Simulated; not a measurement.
Consider the atomization: `I[SiH]1C[SiH2]1` → C• + 5 H• + I• + 2 Si•.

Isolated molecules relaxed with PBE0-D4/def2-TZVP; ΔE leaves out vibrations. CBS: MP2 limit from def2 TZ/QZ plus the TZ coupled-cluster correction, frozen cores. This one scheme is used for every species, atoms too. For atomizations the MP2-based limit and the directly extrapolated one differ by several kJ/mol either way, and by 10 to 25 for some Ge, Se and Sn compounds, so smaller differences from it don't rank the levels. DFT in def2-TZVPP. B3LYP here is the variant with VWN-RPA as its local correlation; programs differ in this. No spin–orbit coupling; open shells (•) take unrestricted orbitals. Spin–orbit coupling would lower the free atoms: a little for C, Si; strongly for I. Elements past krypton have def2 core potentials. Bonds to I are less sure, by a few kJ/mol each and by 10 to 20 or more in all where they break to atoms, as the def2 sets lack core-valence functions.

| level | ΔE (kcal/mol) | difference from CCSD(T)/CBS |
| --- | --- | --- |
| LDA (SPW92) | 757.8 | 84.4 |
| BLYP-D4 | 660.7 | -12.7 |
| B3LYP-D4 | 667.1 | -6.3 |
| r2SCAN0-D4 | 668.7 | -4.7 |
| CAM-B3LYP-D4 | 667.4 | -6.0 |
| ωB97M-V | 670.3 | -3.1 |
| PBE | 670.9 | -2.5 |
| revPBE | 648.6 | -24.8 |
| r2SCAN | 673.8 | 0.4 |
| PBE0 | 666.8 | -6.6 |
| B3LYP | 657.4 | -16.0 |
| BHLYP | 647.8 | -25.6 |
| LC-ωPBE | 663.7 | -9.7 |
| MP2/def2-SVP | 625.1 | -48.3 |
| MP2/def2-QZVPP | 670.9 | -2.5 |
| CCSD/CBS(def2) | 662.9 | -10.5 |
| CCSD(T)/CBS | 673.4 | 0 |

Largest T1 diagnostic among the species: 0.012.

From PBE to PBE0 (25 % exact exchange), in def2-TZVPP and without D4, ΔE moves by −4.0 kcal/mol: exact exchange takes away binding that semilocal exchange gives to molecules. At CCSD(T), def2-SVP lies −51.3 kcal/mol from the extrapolated value and def2-TZVPP −21.1 kcal/mol: correlation converges slowly with the basis, and small sets miss more of it in the bonded molecule than in its fragments. In def2-TZVPP, CCSD(T) changes the Hartree–Fock value by +159.1 kcal/mol (the triples alone add +10.5 kcal/mol) and MP2 changes it by +165.3 kcal/mol; breaking electron pairs costs correlation energy, which Hartree–Fock lacks.

Wall times of runs on species here (9 atoms): BLYP-D4/def2-TZVPP single point, 2.2 s; PBE0-D4/def2-TZVPP single point, 3.4 s; B3LYP-D4/def2-TZVPP single point, 5.5 s; B97M-V/def2-TZVPP single point, 10 s; PBE0-D4/def2-TZVP relaxation, 31 s; CCSD(T)/def2-TZVPP single point, 2.4 min. They ran on 4 threads of Arm Neoverse V2. The hosts were shared, and the program was a development build.
